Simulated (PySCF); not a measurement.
Geometry:
```
atom   x (Å)   y (Å)   z (Å)
 Si1  -0.004  -0.003  -0.056
  N2   0.023  -0.004   1.685
  C3   0.046  -0.004   2.880
  O4   0.068  -0.003   4.051
  C5   1.771   0.037  -0.645
  H6   1.819   0.047  -1.745
  H7   2.323  -0.847  -0.288
  H8   2.289   0.934  -0.273
  C9  -0.937   1.524  -0.604
 H10  -0.985   1.577  -1.704
 H11  -0.444   2.438  -0.239
 H12  -1.968   1.516  -0.218
 C13  -0.872  -1.566  -0.607
 H14  -1.902  -1.601  -0.219
 H15  -0.342  -2.461  -0.245
 H16  -0.921  -1.619  -1.707
```

Method: GIAO B3LYP/pcSseg-1 shieldings, structure optimised with PBE0-D3(BJ)/def2-SVP, in PySCF (isolated molecule, rapidly exchanging positions averaged, a single conformation, non-relativistic Hamiltonian).

Chemical shifts δ = σref − σ; ¹³C and ¹H and ²⁹Si against TMS; ¹⁵N against NH3; H2O for ¹⁷O, all at this level.

| atoms | nucleus | count | δ (ppm) |
| --- | --- | --- | --- |
| N2 | ¹⁵N | 1 | 49.9 |
| C5/C9/C13 | ¹³C | 3 | 1.4 |
| C3 | ¹³C | 1 | 125.2 |
| H6/H7/H8/H10/H11/H12/H14/H15/H16 | ¹H | 9 | 0.19 |
| O4 | ¹⁷O | 1 | ? |
| Si1 | ²⁹Si | 1 | ? |

Q: Estimate the values marked ?.

A: 
- Si1: -4.5 ppm, silicon bonded to 3 C, N
- O4: 136.4 ppm, oxygen bonded to C

Shifts are as computed. Against solution values, carbons near 30 ppm lie about +2 ppm off and those near 130 ppm about +6 ppm. Of 1211 compounds with measured shifts, 218 miss one by over three times the rms of a fit or turn the order of signals round; such compounds aren't used in these exercises. Experimental scales use liquid or dissolved standards, which lie at an offset from isolated NH3 (liquid NH3: subtract about 20 ppm) and H2O (liquid H2O: subtract about 36 ppm).

Time and hardware: the B3LYP/pcSseg-1 NMR shielding run behind this (16 atoms in its input) needed 49 s of wall time on one thread of Intel Xeon at 2.5 GHz, with a peak memory of 1 GiB. The host was shared with other jobs.
